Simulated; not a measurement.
Results of a calculation; reference values are marked as such.
All-electron atom: U66+ in [Ar] 3d8 (the NIST ground configuration).

Code: a radial shooting solver on a logarithmic mesh with Libxc functionals. Model: scalar-relativistic Kohn-Sham, SCAN, spin-polarised, spherical densities, finite nucleus; open shells are filled with parallel spins first (spin-orbit coupling, left out, can overturn this in heavy ions); meta-GGA in the generalised Kohn-Sham scheme; Fermi nuclear charge, rms radius 5.8571 fm.

Energy parts (hartree):
part                       energy
total                 -23767.1232
kinetic                28532.9874
electron-nucleus      -55250.3217
Hartree                 3250.5965
exchange-correlation    -300.3853

Orbitals (lengths in bohr, moments of r in powers of bohr; <r^-3> diverges for s and p1/2; r(90%) holds 90 % of the orbital's charge):
orbital,occ.,eigenvalue (hartree),<r^-3>,<r^4>,<r^2>,r(90%)
1s up,1,-4431.940,-,1.960e-07,0.0002619,0.0253
1s down,1,-4431.922,-,1.960e-07,0.0002619,0.0253
2s up,1,-962.4452,-,0.00002639,0.003883,0.0892
2s down,1,-962.0424,-,0.00002636,0.003881,0.0892
2p up,3,-827.8641,47890,0.00002385,0.003462,0.0869
2p down,3,-827.4914,47930,0.00002381,0.003459,0.0869
3s up,1,-354.0934,-,0.0008288,0.02362,0.210
3s down,1,-353.4353,-,0.0008316,0.02366,0.210
3p up,3,-315.8437,12520,0.0009445,0.02482,0.218
3p down,3,-315.2101,12480,0.0009482,0.02487,0.218
3d up,5,-285.0965,1407,0.0006846,0.02018,0.202
3d down,3,-284.3520,1406,0.0006882,0.02023,0.203

The highest occupied level is 3d down at -7737.6 eV. The spin density at the nucleus is -60.4 e/bohr^3 (1s -32.5, 2s -281.9, 3s 254.0). The density falls to 0.001 e/bohr^3 at r = 0.50 bohr. For comparison, the ionisation energy in NIST's Atomic Spectra Database is 7730 eV (theoretical). In exact Kohn-Sham theory the highest level is minus the ionisation energy; the functional's error, spin-orbit coupling or QED terms that a run lacks, the filling of open shells and the uncertainty of a tabulated value can all part the two.

The run behind this took 0.17 s of wall time on one thread (processor not recorded).
